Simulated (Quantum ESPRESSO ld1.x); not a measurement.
Species: Rn III. Configuration: [Hg] 6p4. Calculated with ld1.x of Quantum ESPRESSO 7.5: Dirac Kohn-Sham, PBE, spin-unpolarised, spherical densities, point nucleus; open shells are shared between the two j in proportion to 2j + 1.

Unscreened Slater integrals over Kohn-Sham orbitals (eV). Large and small components are both included.

| integral | value |
|---|---|
| F0(6p3/2,6p3/2) | 10.570 |
| F2(6p3/2,6p3/2) | 5.7898 |
| F0(6p3/2,6p1/2) | 11.118 |
| G2(6p3/2,6p1/2) | 5.8557 |
| F0(6p3/2,6s1/2) | 11.704 |
| G1(6p3/2,6s1/2) | 6.9858 |
| F0(6p3/2,5d5/2) | 12.963 |
| F2(6p3/2,5d5/2) | 4.1381 |
| G1(6p3/2,5d5/2) | 1.3441 |
| G3(6p3/2,5d5/2) | 1.2299 |
| F0(6p3/2,5d3/2) | 13.016 |
| F2(6p3/2,5d3/2) | 4.0126 |
| G1(6p3/2,5d3/2) | 1.2014 |
| G3(6p3/2,5d3/2) | 1.1304 |
| F0(6p1/2,6p1/2) | 11.802 |
| F0(6p1/2,6s1/2) | 12.557 |
| G1(6p1/2,6s1/2) | 8.5119 |
| F0(6p1/2,5d5/2) | 14.260 |
| G3(6p1/2,5d5/2) | 1.8493 |
| F0(6p1/2,5d3/2) | 14.329 |
| G1(6p1/2,5d3/2) | 1.9666 |
| F0(6s1/2,6s1/2) | 13.531 |
| F0(6s1/2,5d5/2) | 15.927 |
| G2(6s1/2,5d5/2) | 3.1561 |
| F0(6s1/2,5d3/2) | 16.024 |
| G2(6s1/2,5d3/2) | 2.8689 |
| F0(5d5/2,5d5/2) | 22.521 |
| F2(5d5/2,5d5/2) | 11.890 |
| F4(5d5/2,5d5/2) | 8.0228 |
| F0(5d5/2,5d3/2) | 22.871 |
| F2(5d5/2,5d3/2) | 12.064 |
| G2(5d5/2,5d3/2) | 12.038 |
| G4(5d5/2,5d3/2) | 8.1272 |
| F0(5d3/2,5d3/2) | 23.243 |
| F2(5d3/2,5d3/2) | 12.271 |

Time and hardware: the calculation behind this took 0.99 s of wall time on one thread (processor not recorded).
